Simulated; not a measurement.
Reactions of C2H8FN2NbO (`C[N](C)[Nb](=[NH])([OH])[F]`).

Calculated with an electronic-structure code (gas phase, PBE0-D4/def2-TZVP geometries, no zero-point term in ΔE). CCSD(T)/CBS is the MP2 limit (def2-TZVPP, def2-QZVPP) plus CCSD(T) − MP2 in def2-TZVPP, frozen cores. This one scheme is used for every species. def2 core potentials past Kr. For Nb outer-core shells are correlated without core-valence functions, which leaves a few kJ/mol of doubt a bond. Each species was taken in one conformer, which may not be the lowest.

| reaction | CCSD/CBS(def2) (kJ/mol) | CCSD(T)/def2-SVP (kJ/mol) | CCSD(T)/CBS(def2) (kJ/mol) |
| --- | --- | --- | --- |
| `C[N](C)[Nb](=[NH])([OH])[F]` + NH₃ → `[NH]=[Nb]([NH2])([OH])[F]` + dimethylamine | 16 | 23 | 22 |
| `C[N](C)[Nb](=[NH])([OH])[F]` + H₂O → `[NH]=[Nb]([OH])([OH])[F]` + dimethylamine | -28 | -28 | -22 |
| `C[N](C)[Nb](=[NH])([OH])[F]` + CH₃OH → `C[O][Nb](=[NH])([OH])[F]` + dimethylamine | -41 | -44 | -37 |
| `C[N](C)[Nb](=[NH])([OH])[F]` + `O[Si]O` → `[NH]=[Nb]([OH])([OH])[F]` + `CN(C)[Si]O` | 14 | 9 | 16 |

Largest T1 diagnostic: 0.021, for `[NH]=[Nb]([OH])([OH])[F]`.

Wall times of runs on species here: CCSD(T)/def2-QZVPP single point (4 runs), 1.4 s to 2.1 min each. They ran on 2 threads of AMD EPYC 7R13 (where recorded). Some shared hosts; development build.
